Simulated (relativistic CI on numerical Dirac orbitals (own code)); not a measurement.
# Radial parameters of Pu62+

Computed by Dirac-Coulomb-Breit CI, orbitals from a KLI potential per configuration, model QED (radiative potential, 1s self-energy scaled to tabulated hydrogen-like ionisation energies), unscaled Slater integrals (own radial code, finite nucleus).

Slater integrals F^k, G^k are unscaled and averaged over j, outside the closed core [Ar] 3d10; ζ comes from projecting the Hamiltonian with its Breit term on Σ l·s of the shell.

- 4s2.4p2: F^2(4p,4p) = 346860, ζ(4p) = 1.8976e+06 cm⁻¹; <r>(4p) = 0.2887, <r^2>(4p) = 0.09482 (bohr units).
- 4s2.4p.4d: ζ(4p) = 1.8993e+06, F^2(4p,4d) = 343670, G^1(4p,4d) = 419590, G^3(4p,4d) = 270120, ζ(4d) = 229380 cm⁻¹; <r>(4p) = 0.2888, <r^2>(4p) = 0.09487, <r>(4d) = 0.2862, <r^2>(4d) = 0.09389 (bohr units).
- 4s.4p3: F^2(4p,4p) = 346850, G^1(4s,4p) = 453440, ζ(4p) = 1.8966e+06 cm⁻¹; <r>(4s) = 0.2779, <r^2>(4s) = 0.08717, <r>(4p) = 0.2887, <r^2>(4p) = 0.09482 (bohr units).

Averages of the first 10 configurations, taken without configuration mixing, which lowers the lowest level and can move excited configurations by several eV; other configurations of the list can lie among them:

```json
{"Configuration": "4s2.4p2", "Parity": "even", "States": "15", "Average energy above the lowest level (eV)": "470.0"}
{"Configuration": "4s2.4p.4d", "Parity": "odd", "States": "60", "Average energy above the lowest level (eV)": "864.1"}
{"Configuration": "4s.4p3", "Parity": "odd", "States": "40", "Average energy above the lowest level (eV)": "862.5"}
{"Configuration": "4s2.4d2", "Parity": "even", "States": "45", "Average energy above the lowest level (eV)": "1262.7"}
{"Configuration": "4p4", "Parity": "even", "States": "15", "Average energy above the lowest level (eV)": "1270.5"}
{"Configuration": "4s2.4p.4f", "Parity": "even", "States": "84", "Average energy above the lowest level (eV)": "1153.2"}
{"Configuration": "4s.4p2.4d", "Parity": "even", "States": "300", "Average energy above the lowest level (eV)": "1249.8"}
{"Configuration": "4s2.4f2", "Parity": "even", "States": "91", "Average energy above the lowest level (eV)": "1838.4"}
{"Configuration": "4s.4p2.4f", "Parity": "odd", "States": "420", "Average energy above the lowest level (eV)": "1539.2"}
{"Configuration": "4p2.4d2", "Parity": "even", "States": "675", "Average energy above the lowest level (eV)": "2036.2"}
```

Time and hardware: the calculation behind this took 0.99 s of wall time on one thread (processor not recorded).
